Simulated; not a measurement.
Values are calculated unless marked as measured or tabulated.
All-electron atom: the curium ion Cm76+ in [Ar] 3d2. Level of theory: scalar-relativistic Kohn-Sham, LDA (Slater exchange, VWN5 correlation), spin-polarised, spherical densities, finite nucleus; open shells are filled with parallel spins first (spin-orbit coupling, left out, can overturn this in heavy ions); Fermi nuclear charge, rms radius 5.8153 fm (a radial shooting solver on a logarithmic mesh with Libxc functionals).

Radial electron density D(r) = 4 pi r^2 rho(r):

r (bohr),D(r) (e/bohr),spin D(r)
0.0006575,16.02,-0.000356
0.0007413,18.74,-0.000415
0.0008291,21.66,-0.000478
0.0009349,25.22,-0.000554
0.001046,28.99,-0.000634
0.001179,33.56,-0.000730
0.001319,38.35,-0.000830
0.001487,44.08,-0.000947
0.001663,50.00,-0.00107
0.001875,56.95,-0.00120
0.002097,64.00,-0.00134
0.002365,72.11,-0.00149
0.002645,80.10,-0.00164
0.002982,89.01,-0.00179
0.003336,97.47,-0.00193
0.003761,106.5,-0.00205
0.004207,114.5,-0.00215
0.004743,122.5,-0.00220
0.005305,129.0,-0.00219
0.005981,134.5,-0.00207
0.006744,138.3,-0.00175
0.007543,139.9,-0.00116
0.008505,139.6,0.0000194
0.009513,137.5,0.00201
0.01073,133.7,0.00585
0.012,129.3,0.0122
0.01353,124.8,0.0243
0.01513,121.9,0.0439
0.01706,121.3,0.0802
0.01908,124.1,0.138
0.02151,131.1,0.240
0.02406,141.0,0.396
0.02713,153.9,0.661
0.03035,165.6,1.04
0.03421,174.7,1.66
0.03827,177.2,2.49
0.04315,171.2,3.73
0.04826,157.4,5.26
0.05441,136.3,7.34
0.06086,114.8,9.62
0.06862,95.53,12.3
0.07737,84.67,14.8
0.08654,83.32,16.8
0.09758,88.49,17.9
0.1091,94.13,17.8
0.1231,94.74,16.3
0.1376,86.86,13.8
0.1552,70.01,10.4
0.1736,50.31,7.13
0.1957,30.34,4.20
0.2189,16.21,2.24
0.2468,6.900,0.969
0.2761,2.580,0.374
0.3113,0.7205,0.110
0.3482,0.1743,0.0282
0.3925,0.02899,0.00509
0.4391,0.004095,0.000785
0.495,0.0003584,0.0000764

D(r) has 3 maxima, at r = 0.00785, 0.0377, 0.117 bohr, and minima at 0.0164, 0.0831 bohr, inside which lie 1.85, 10.65 electrons.

The calculation behind this took 0.12 s of wall time on one thread (processor not recorded).
